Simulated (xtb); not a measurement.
Harmonic IR lines of one isomer of C2H10Si2, unscaled. All values below come from GFN2-xTB in xtb.

| wavenumber (cm⁻¹) | relative intensity |
|---|---|
| 447 | 8.9 |
| 492 | 4.3 |
| 512 | 7.3 |
| 637 | 5.8 |
| 688 | 22 |
| 714 | 17 |
| 764 | 21 |
| 783 | 31 |
| 792 | 99 |
| 807 | 100 |
| 824 | 46 |
| 851 | 49 |
| 1140 | 18 |
| 2182 | 89 |
| 2209 | 30 |
| 2227 | 93 |
| 2243 | 81 |
| 2251 | 60 |
| 2968 | 10.0 |
| 2980 | 4.8 |
| 3035 | 15 |
| 3044 | 4.1 |

Say which structure gives these lines.
A. `[SiH3]CC[SiH3]`
B. `C[SiH2][SiH2]C`
C. `CC[SiH2][SiH3]`
D. `C[SiH2]C[SiH3]`

D, `C[SiH2]C[SiH3]`
